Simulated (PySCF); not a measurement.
Method used: PySCF 2.14.0, delta-SCF UKS SCAN, pcX-2 on the ionised atom, pcseg-1 elsewhere, spin-free X2C. Geometries: GFN2-xTB; isolated species, one conformer each. Kα1 is taken as the energy difference of the 1s-hole and 2p3/2-hole states at the ground state's geometry. The 2p values aren't plain energy differences: one relaxed spin-free 2p hole is combined with a matrix within the shell (ground-state 2p orbital-energy differences and spin–orbit coupling). 2p3/2, the mean of its two sublevels, lies a third of the splitting below the shell's mean and 2p1/2 two thirds above it; the statistical areas are 2:1.

```csv
site,Si 2p3/2 (eV)
silicon in `[SiH2](C#C)/C=N\C`,107.08
silicon in `C[Si]1(C)CC1`,106.00
silicon in `C1C[SiH2]C1`,106.31
silicon in `N#C[SiH2]C1CC1`,107.63
silicon in `C=CC[SiH3]`,106.56
silicon in `C=N[SiH2]C#CC`,106.84
```

Question: What are the Si 1s binding energies, and the Kα1 emission energies that follow?

Answer: 
| site | bonded to | 1s (eV) | 2p3/2 (eV) | Kα1 = 1s − 2p3/2 (eV) |
| --- | --- | --- | --- | --- |
| silicon in `C[Si]1(C)CC1` | 4 C | 1845.79 | 106.00 | 1739.79 |
| silicon in `C1C[SiH2]C1` | 2 C and 2 H | 1846.05 | 106.31 | 1739.74 |
| silicon in `C=CC[SiH3]` | C and 3 H | 1846.27 | 106.56 | 1739.71 |
| silicon in `C=N[SiH2]C#CC` | N, C and 2 H | 1846.76 | 106.84 | 1739.92 |
| silicon in `[SiH2](C#C)/C=N\C` | 2 C and 2 H | 1846.86 | 107.08 | 1739.78 |
| silicon in `N#C[SiH2]C1CC1` | 2 C and 2 H | 1847.44 | 107.63 | 1739.81 |

Ranges: 1s 1.65 eV, 2p3/2 1.63 eV, Kα1 0.21 eV. A straight-line fit of 1s on 2p3/2 has slope 1.04.

Time and hardware: 6 timed runs behind this (inputs of 12 to 15 atoms) needed 23 to 66 s of wall time each (median 54 s), on one thread of Arm Neoverse N1 or Arm Neoverse V2 (where recorded). Some hosts were shared with other jobs, which can slow a run.
